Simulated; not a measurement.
A set of 12 reactions (atomization), with CCSD(T)/CBS values in kJ/mol:

```json
{"reaction": "`CC(=O)/C=C\\O` → 4 C• + 6 H• + 2 O•", "ΔE": "5185.6"}
{"reaction": "`CC(=O)OC1CCCCC1` → 8 C• + 14 H• + 2 O•", "ΔE": "10176.3"}
{"reaction": "`FC1([SeH])C[SiH2]1` → 2 C• + F• + 5 H• + Se• + Si•", "ΔE": "3397.3"}
{"reaction": "`C[CH2][GaH][SeH]` → 2 C• + Ga• + 7 H• + Se•", "ΔE": "3668.6"}
{"reaction": "`COBC=O` → B• + 2 C• + 5 H• + 2 O•", "ΔE": "4085.7"}
{"reaction": "`C=Cc1ccccc1` → 8 C• + 8 H•", "ΔE": "7570.1"}
{"reaction": "`CO[SiH2]CF` → 2 C• + F• + 7 H• + O• + Si•", "ΔE": "4392.6"}
{"reaction": "`C=CC=S` → 3 C• + 4 H• + S•", "ΔE": "3247.8"}
{"reaction": "`[F][Al]([Cl])[SeH]` → Al• + Cl• + F• + H• + Se•", "ΔE": "1678.6"}
{"reaction": "`[F][Sn]([F])([Cl])[Cl]` → 2 Cl• + 2 F• + Sn•", "ΔE": "1551.9"}
{"reaction": "`OC(O)(O)[SiH3]` → C• + 6 H• + 3 O• + Si•", "ΔE": "3921.3"}
{"reaction": "`C=C[Si](Cl)(CC)CC` → 6 C• + Cl• + 13 H• + Si•", "ΔE": "8315.3"}
```

Isolated molecules relaxed with PBE0-D4/def2-TZVP; ΔE leaves out vibrations. CCSD(T)/CBS is the MP2 limit (def2-TZVPP, def2-QZVPP) plus CCSD(T) − MP2 in def2-TZVPP, frozen cores. This one scheme is used for every species, atoms too. Functionals use def2-TZVPP. B3LYP here is the variant with VWN-RPA as its local correlation; programs differ in this. Open shells (•) are unrestricted, without spin–orbit coupling. Spin–orbit coupling would lower the free atoms: a little for Al, B, C, Cl, F, O, S, Si; clearly for Ga, Se; strongly for Sn. Elements past krypton have def2 core potentials. For Ga, Se, Sn outer-core shells are correlated without core-valence functions, so the limit isn't a true one: a few kJ/mol of doubt a bond, and 10 to 20 or more in all where bonds break to atoms. Scalar relativity is left out up to krypton. One conformer a species, not always the lowest.

**Question.** Give the mean, mean absolute and largest difference (level minus CCSD(T)/CBS, kJ/mol) for: PBE-D4, PBE0-D4, B3LYP-D4, ωB97X-V, r2SCAN, PBE0, HF/def2-TZVPP, MP2/def2-TZVPP, CCSD/def2-TZVPP, CCSD(T)/def2-TZVPP, HF/def2-QZVPP, MP2/def2-QZVPP, HF/CBS(def2), MP2/CBS(def2). (Best estimate.)

**Answer.** The calculation gave: 
```csv
level,mean,mean absolute,largest
PBE-D4,117.5,119.0,296.1
PBE0-D4,23.5,51.6,152.3
B3LYP-D4,-9.3,25.5,-72.0
ωB97X-V,6.7,13.1,35.1
r2SCAN,14.0,22.8,69.9
PBE0,0.3,43.0,116.7
HF/def2-TZVPP,-1293.5,1293.5,-2678.3
MP2/def2-TZVPP,-24.9,31.0,-87.9
CCSD/def2-TZVPP,-199.9,199.9,-381.3
CCSD(T)/def2-TZVPP,-121.3,121.3,-228.2
HF/def2-QZVPP,-1287.5,1287.5,-2670.1
MP2/def2-QZVPP,46.8,49.3,127.8
HF/CBS(def2),-1286.5,1286.5,-2668.7
MP2/CBS(def2),96.4,96.4,198.2
```

The largest T1 diagnostic in the set is 0.018, for Al• (customary mark 0.045).

CCSD(T)/CBS is a level of theory with its own doubt, and the functionals carry their triple-zeta basis error, so these figures describe this set and don't rank the functionals.

Wall-clock times of runs on species here (5 to 24 atoms): PBE0-D4/def2-TZVPP single point (12 runs), 1.2 to 8 s each on 2 to 4 threads, plus one NVIDIA H100 GPU for 3 of the runs; B3LYP-D4/def2-TZVPP single point (12 runs), 1.9 to 6.5 s each on 2 to 4 threads, plus one NVIDIA H100 GPU for 3 of the runs; PBE0-D4/def2-TZVP relaxation (12 runs), 10 to 60 s each on 2 to 4 threads, plus one NVIDIA H100 GPU for 3 of the runs; PBE0-D4/def2-TZVP vibrational analysis (7 runs), 30 s to 3.4 min each on 2 to 4 threads, plus one NVIDIA H100 GPU for one of the runs. They ran on various AMD EPYC, Arm Neoverse and Intel Xeon processors (where recorded). Some hosts and some GPUs were shared, so the times are rough. The program was a development build.
